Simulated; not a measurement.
Species: Md93+. Configuration: 1s1 2s2 2p4 3p1 (not the ground configuration). Method: scalar-relativistic Kohn-Sham, XLYP, spin-polarised, spherical densities, point nucleus; open shells are filled with parallel spins first (spin-orbit coupling, left out, can overturn this in heavy ions); computed with a radial shooting solver on a logarithmic mesh with Libxc functionals.

Normalised radial functions P(r) = r R(r), r in bohr:

r,1s down,2s down,3p up
0.001287,4.5600,1.8349,0.0531
0.001598,5.1135,2.0357,0.0742
0.001967,5.6696,2.2266,0.1023
0.002442,6.2538,2.4103,0.1423
0.003006,6.7991,2.5566,0.1949
0.003731,7.3131,2.6538,0.2689
0.004593,7.7158,2.6660,0.3642
0.005656,7.9792,2.5646,0.4889
0.007019,8.0487,2.2992,0.6558
0.008642,7.8674,1.8515,0.8567
0.01073,7.3821,1.1567,1.1066
0.01321,6.6213,0.2598,1.3776
0.01639,5.5663,-0.8746,1.6646
0.02018,4.3809,-2.0761,1.8998
0.02504,3.1129,-3.2789,2.0246
0.03083,2.0057,-4.1933,1.9333
0.03827,1.1026,-4.6742,1.5139
0.04712,0.5236,-4.5529,0.7369
0.05848,0.1946,-3.8403,-0.4151
0.072,0.0580,-2.7912,-1.6618
0.08936,0.0119,-1.6585,-2.7405
0.11,0.0017,-0.8079,-3.2077
0.1365,0.0001,-0.2906,-2.9215
0.1681,0.0000,-0.0785,-2.0866
0.2086,0.0000,-0.0133,-1.1063
0.2569,0.0000,-0.0015,-0.4356
0.3188,0.0000,-0.0001,-0.1107
0.3925,0.0000,0.0000,-0.0185

1s down (empty): eigenvalue -159441 eV, 0 radial nodes, <r> = 0.0117 bohr, 90 % of the charge inside 0.0220 bohr. 2s down: eigenvalue -39455 eV, 1 radial node at r = 0.0139 bohr, <r> = 0.0482 bohr, 90 % of the charge inside 0.0754 bohr. 3p up: eigenvalue -14654.7 eV, 1 radial node at r = 0.0544 bohr, <r> = 0.119 bohr, 90 % of the charge inside 0.177 bohr.

The run behind this needed 0.14 s (wall time) on one thread (processor not recorded).
